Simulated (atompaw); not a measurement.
## Os (Z = 76): PAW (atompaw) pseudisation with PBEsol, scalar-relativistic reference atom.

atompaw 4.2.0.5 was run on this input:

```
Os 76
GGA-PBESOL scalarrelativistic loggrid 2001 logderivrange -6 5 276
6 6 5 4 0 0
6 1 0
5 2 6
0 0 0
c
c
c
c
c
v
c
c
c
v
v
c
c
v
c
2
2.90 2.90 2.70 2.30
y
3.2
n
n
y
2.3
n
custom rrkj gramschmidtortho besselshape
3 0 troulliermartins
2.90
2.90
1.35
2.90
2.20
2.90
PWSCFOUT
UPFDX 0.0125d0 UPFXMIN -7.d0 UPFZMESH 76.d0
END
```

Command:

```bash
atompaw < Os.input > Os.log
```

Resulting log (summary file):

```
Completed calculations for Os (AE)

 Exchange-correlation type: GGA, Perdew-Burke-Ernzerhof modified (PBEsol)

 Radial integration grid is logarithmic
 r0 =   9.0108695E-05 h =   6.8482608E-03   n =      2001 rmax =   8.0000000E+01

 Scalar relativistic calculation

 AEatom converged in  44 iterations
   nz     =  76.00
   delta  =       9.556696839499E-15

 All Electron Orbital energies:
  n  l      occupancy      energy
  1  0      2.0000000E+00 -5.4281767E+03
  2  0      2.0000000E+00 -9.4538574E+02
  3  0      2.0000000E+00 -2.1998958E+02
  4  0      2.0000000E+00 -4.6400900E+01
  5  0      2.0000000E+00 -6.7323862E+00
  6  0      2.0000000E+00 -4.5479187E-01
  2  1      6.0000000E+00 -8.2320988E+02
  3  1      6.0000000E+00 -1.8412417E+02
  4  1      6.0000000E+00 -3.4638049E+01
  5  1      6.0000000E+00 -3.7382649E+00
  6  1      0.0000000E+00 -9.0625230E-02
  3  2      1.0000000E+01 -1.4406535E+02
  4  2      1.0000000E+01 -2.0043023E+01
  5  2      6.0000000E+00 -4.6200339E-01
  4  3      1.4000000E+01 -3.8235310E+00

 Total energy
   Total                    :   -34497.81795579564641

 ---
 Completed calculations for Os (SC)

 Exchange-correlation type: GGA, Perdew-Burke-Ernzerhof modified (PBEsol)

 Radial integration grid is logarithmic
 r0 =   9.0108695E-05 h =   6.8482608E-03   n =      2001 rmax =   8.0000000E+01

 Scalar relativistic calculation

 SCatom converged in   4 iterations
   nz     =  76.00
   delta  =       3.849481577136E-15

 Valence Electron Orbital energies:
  n  l      occupancy      energy
   6  0      2.0000000E+00 -4.5479187E-01
   5  1      6.0000000E+00 -3.7382649E+00
   6  1      0.0000000E+00 -9.0625229E-02
   5  2      6.0000000E+00 -4.6200339E-01

 Total energy
   Total                    :   -34497.81795574942953
   Valence                  :     -773.96944884627908

 PAW parameters:
       lmax =            2
         rc =    2.9079214100990174
        irc =         1517
   rc_shape =    2.9079214100990174
    rc_vloc =    2.7154392568017407
    rc_core =    2.3038682118163556
   Vloc: Norm-conserving Troullier-Martins with l= 3;e=   0.0000E+00
   Projector type: RRKJ pseudization + Gram-Schmidt ortho.
   Bessel compensation charge shape zeroed at rc

 Number of basis functions     6
 No.   n  nodes  l      Energy         Cp coeff         Occ
  1    6    5    0   -0.4547919E+00  0.1000000E+01  0.2000000E+01
  2  999    6    0    0.3200000E+01  0.1953348E+00  0.0000000E+00
  3    5    3    1   -0.3738265E+01  0.1000000E+01  0.6000000E+01
  4    6    4    1   -0.9062523E-01  0.7892296E+00  0.0000000E+00
  5    5    2    2   -0.4620034E+00  0.1000000E+01  0.6000000E+01
  6  999    3    2    0.2300000E+01  0.6510987E+00  0.0000000E+00

 Eigenvalues of overlap operator (in the basis of projectors):
    1        3.64619169E-01
    2        5.22464879E-01
    3        7.55344189E-01
    4        6.17639186E+00
    5        3.26167703E+01
    6        1.05987317E+02

 Orbital leakage outside PAW augmentation regions
   orb  is_core?  %out_of_sphere
   1 0    T           0.00
   2 0    T           0.00
   3 0    T           0.00
   4 0    T           0.00
   5 0    T           0.01
   6 0    F          46.22
   2 1    T           0.00
   3 1    T           0.00
   4 1    T           0.00
   5 1    F           0.15
   6 1    F          82.46
   3 2    T           0.00
   4 2    T           0.00
   5 2    F           9.80
   4 3    T           0.00

 Summary of PAW energies
   Total valence energy     :   -773.96945329435982
   Smooth energy            :     12.98925971983293
   One center               :   -786.95871301419277
   Smooth kinetic           :     53.30604631986428
   Vloc energy              :    -25.19693069058828
   Smooth exch-corr         :    -16.75494379051852
   One-center xc            :   -649.67032264604904

  Detected negative values for pseudo core + nhat
    which may cause trouble
  Please try reducing rc_core and or adjusting compensation charge shape
```

The run took about 25 s on one core of a shared server CPU.
